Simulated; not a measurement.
Lr5+, 98 electrons, occupied as [Rn] 5f12 (the NIST ground configuration). All-electron calculation, scalar-relativistic Kohn-Sham, PBE, spin-polarised, spherical densities, finite nucleus; open shells are filled with parallel spins first (spin-orbit coupling, left out, can overturn this in heavy ions); Fermi nuclear charge, rms radius 5.95 fm (estimated from 0.836 A^(1/3) + 0.57 fm). Program: a radial shooting solver on a logarithmic mesh with Libxc functionals. Some entries of the table are withheld. Estimate them.

orbital,occ.,eigenvalue (eV),<1/r> (bohr^-1),<r> (bohr)
1s down,1,-153812.9,153.0,0.01143
1s up,1,-153812.9,153.0,0.01143
2s up,1,-30149.35,36.15,0.04791
2s down,1,-30149.34,36.15,0.04791
2p up,3,-23895.59,27.99,0.04633
2p down,3,-23895.57,27.99,0.04633
3s up,1,-7925.538,13.14,0.1241
3s down,1,-7925.178,13.14,0.1241
3p up,3,-6232.252,10.90,0.1312
3p down,3,-6231.862,10.90,0.1312
3d up,5,-5013.883,9.952,0.1201
3d down,5,-5013.572,9.952,0.1201
4s up,1,-2194.163,5.762,0.2658
4s down,1,-2193.936,5.761,0.2658
4p up,3,-1643.763,4.889,0.2917
4p down,3,-1643.578,4.889,0.2917
4d up,5,-1179.358,4.402,0.3012
4d down,5,-1179.148,4.402,0.3012
4f up,7,-719.0456,4.061,0.2896
4f down,7,-718.7045,4.061,0.2896
5s up,1,-563.5542,2.686,0.5351
5s down,1,-562.5312,2.688,0.5348
5p up,3,-385.2573,2.263,0.6094
5p down,3,-383.9789,2.265,0.6090
5d up,5,-223.3924,1.912,0.6982
5d down,5,-221.9714,1.914,0.6980
6s up,1,-131.3894,1.172,(1)
6s down,1,-130.2939,1.169,(2)
6p up,3,-86.9487,0.9252,1.401
6p down,3,-86.2003,0.9206,1.407
5f up,7,-74.6690,1.415,0.9233
5f down,5,-73.3172,1.412,0.9269

Answer. 
(1) 6s up <r> (bohr): 1.141
(2) 6s down <r> (bohr): 1.144

Run time: the calculation behind this took 0.43 s on one thread (processor not recorded).
